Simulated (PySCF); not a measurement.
Cartesian coordinates (Å):
SMILES: C1=C[SiH]=C1
```xyz
8

C      0.4699    -0.7141     0.3046
C      1.0221     0.4849    -0.1701
Si    -0.6687     0.9652    -0.8279
C     -0.8957    -0.7115    -0.0160
H      1.0020    -1.4977     0.8428
H      2.0490     0.8079    -0.1037
H     -1.3572     2.1471    -0.2210
H     -1.6215    -1.4818     0.1913
```
Charge 0, spin multiplicity 3.

### Question
Estimate the highest occupied spin orbital, total energy and dipole moment that B3LYP-D3(BJ)/def2-TZVP in PySCF returns for this input.

### Answer

highest occupied spin orbital: -5.57 eV
total energy: -406.1628 Ha
dipole moment: 0.78 D
